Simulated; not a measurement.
Born–Oppenheimer molecular dynamics of H6N2OSi (10 atoms, charge 0, multiplicity 1). It starts at the highest image of a converged band. Of that band: Neighbouring images differ by up to 1.8 eV, so the band resolves the path poorly. A vibrational analysis at the climbing image gives one clearly imaginary mode, 1156i cm⁻¹: a first-order saddle point.

Theory: UKS PBE-D4/def2-SVP.

```
ensemble                      : NVE (velocity Verlet)
time step                     : 0.5 fs
steps asked                   : 200
starting velocities drawn for : 300 K
seed                          : 11587
```

First frame:

```xyz
10
Properties=species:S:1:pos:R:3
Si -0.154 0.265 -0.253
H 0.608 -0.938 -1.491
O -0.562 1.028 -1.595
H 0.163 -0.164 -1.902
N 1.129 0.776 0.744
N -1.238 -0.682 0.655
H 1.418 0.324 1.613
H 1.840 1.404 0.368
H -2.097 -1.042 0.238
H -1.106 -0.972 1.623
```

Question: What does the run give?

Answer: All steps were run.

```
steps done                                               : 200
time covered                                             : 100 fs
mean temperature over the second half                    : 1149 K
spread of the potential energy over the second half      : 27.7 meV per atom
mean potential energy of the second half above the start : -87.9 meV per atom
```

The conserved energy stayed within 0.81 meV per atom of its start (net change 0.27 meV per atom), so the integration is sound. The kinetic energy rose, since the run started high on the potential surface and went downhill. A run of 0.1 ps of so small a system gives no equilibrium averages. The orbitals stay closed-shell, which can raise the energy where a bond breaks towards radicals; this wasn't checked here.

Question: What happens to the structure?

Answer: Between its relaxed ends the band would form H2–H4 and break Si1–H2, O3–H4. These pairs go: H2–H4 0.98 → 2.15 Å, Si1–H2 1.89 → 1.37 Å, O3–H4 1.43 → 1.09 Å. In the last frame they stand as before the step (other bonds may differ from the relaxed reactants and products). It ends as one piece, H6N2OSi. Pairs count as bonded within 1.25 times the sum of covalent radii (0.12 Å more for H–H). The details hang on the random start.

Question: How do temperature and energy run in time?

Answer: 
```csv
time (fs),T (K),potential energy less start (eV),conserved less start (meV/atom)
0.0,300,0.000,0.00
5.0,226,0.077,0.05
10.0,479,-0.184,0.10
15.0,1233,-0.970,-0.53
20.0,1383,-1.119,0.05
25.0,1444,-1.188,-0.54
30.0,1253,-0.988,-0.30
35.0,1097,-0.824,-0.03
40.0,1449,-1.194,-0.62
45.0,1275,-1.006,0.21
50.0,1128,-0.855,0.12
55.0,672,-0.383,0.16
60.0,615,-0.319,0.66
65.0,1351,-1.087,0.04
70.0,1502,-1.247,-0.44
75.0,1106,-0.833,0.03
80.0,1313,-1.054,-0.65
85.0,1326,-1.066,-0.46
90.0,1375,-1.112,-0.02
95.0,1391,-1.134,-0.55
100.0,688,-0.399,0.27
```

Run time: 4.6 min on 2 threads of Intel(R) Xeon(R) Platinum 8488C (Sapphire Rapids), with other jobs on the host, peak memory 0.17 GiB.
